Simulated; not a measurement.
Cl₃Fe, charge +1, triplet (typed; the unrestricted solution is spin-contaminated), geometry from GFN2-xTB of the parent state (such geometries of metal compounds can be far from the true shape) (a state made from the parent by changing its charge; the spin is typed, not shown lowest); HF/def2-SVP.

The program was given this input:
Input:
```yaml
crystal:
  periodic: [false, false, false]
  atoms:
    - {symbol: Fe, position_ang: [-0.09061902, -0.36016981, -0.20402693]}
    - {symbol: Cl, position_ang: [1.97242024, -0.04348847, -0.35061360]}
    - {symbol: Cl, position_ang: [-0.67696321, -0.59021958, 1.79126336]}
    - {symbol: Cl, position_ang: [-1.15686324, 1.18455599, -1.12860857]}
basis:
  gaussian:
    orbitals: def2-SVP
hamiltonian:
  xc: hf
total_charge: 1
magnetization: {spin_polarized: true, initial_magnetization: 2}
```

The log (banner, timings and long lists left out):

```
Functional definition: HF
815 factors; integrals over basis functions are off by at most 1.0e-3 eV
mean field evaluation 1: about -71820.5718 eV, gradient 5.1e1 eV
mean field evaluation 2: about -71820.8131 eV, gradient 5.2e1 eV
mean field evaluation 4: about -71831.6031 eV, gradient 1.3e1 eV
mean field evaluation 8: about -71834.0676 eV, gradient 4.4e0 eV
mean field evaluation 16: about -71837.6662 eV, gradient 2.1e0 eV
mean field evaluation 32: about -71838.6252 eV, gradient 6.2e-1 eV
mean field evaluation 64: about -71815.4371 eV, gradient 3.2e1 eV
mean field evaluation 96: about -71837.7246 eV, gradient 6.0e-1 eV
mean field evaluation 128: about -71834.3124 eV, gradient 2.5e0 eV
mean field evaluation 160: about -71836.9433 eV, gradient 3.8e0 eV
mean field evaluation 192: about -71838.6355 eV, gradient 9.7e-4 eV
mean field evaluation 224: about -71837.8477 eV, gradient 2.2e0 eV
mean field evaluation 256: about -71834.9209 eV, gradient 1.9e1 eV
mean field evaluation 288: about -71838.6021 eV, gradient 1.5e-1 eV
mean field evaluation 320: about -71838.6349 eV, gradient 3.4e-3 eV
mean field evaluation 352: about -71838.5241 eV, gradient 2.3e-1 eV
mean field evaluation 384: about -71838.4436 eV, gradient 4.0e-1 eV
mean field evaluation 416: about -71838.5386 eV, gradient 3.2e-1 eV
mean field evaluation 448: about -71838.5161 eV, gradient 3.1e-1 eV
mean field evaluation 480: about -71837.3601 eV, gradient 7.7e0 eV
mean field evaluation 512: about -71838.2458 eV, gradient 2.7e-1 eV
mean field evaluation 544: about -71838.2816 eV, gradient 1.6e0 eV
mean field evaluation 576: about -71837.7304 eV, gradient 2.2e0 eV
mean field evaluation 608: about -71838.6334 eV, gradient 9.8e-2 eV
mean field evaluation 640: about -71832.8144 eV, gradient 3.5e0 eV
mean field evaluation 672: about -71833.1587 eV, gradient 3.4e0 eV
mean field evaluation 704: about -71832.4009 eV, gradient 9.1e0 eV
mean field evaluation 736: about -71805.4007 eV, gradient 8.2e1 eV
mean field evaluation 768: about -71799.4385 eV, gradient 9.3e1 eV
mean field evaluation 800: about -71833.4154 eV, gradient 1.0e-3 eV
mean field evaluation 832: about -71838.4049 eV, gradient 2.6e0 eV
mean field evaluation 864: about -71825.6514 eV, gradient 3.8e1 eV
mean field evaluation 896: about -71832.6472 eV, gradient 9.4e0 eV
mean field evaluation 928: about -71830.4680 eV, gradient 9.3e0 eV
mean field evaluation 960: about -71827.2400 eV, gradient 1.5e1 eV
mean field -71838.63553901 eV, -2640.0211620826 hartree, gradient 4.2e-6 eV, S^2 3.925346; 8 other end points of the search recorded, 0 dependent functions left out
reference -71838.63553901 eV, -2640.0211620826 hartree; 39, 37 occupied and 46, 48 virtual orbitals, 815 factors
Total energy: -71838.63553901 eV, -2640.0211620826 hartree
```
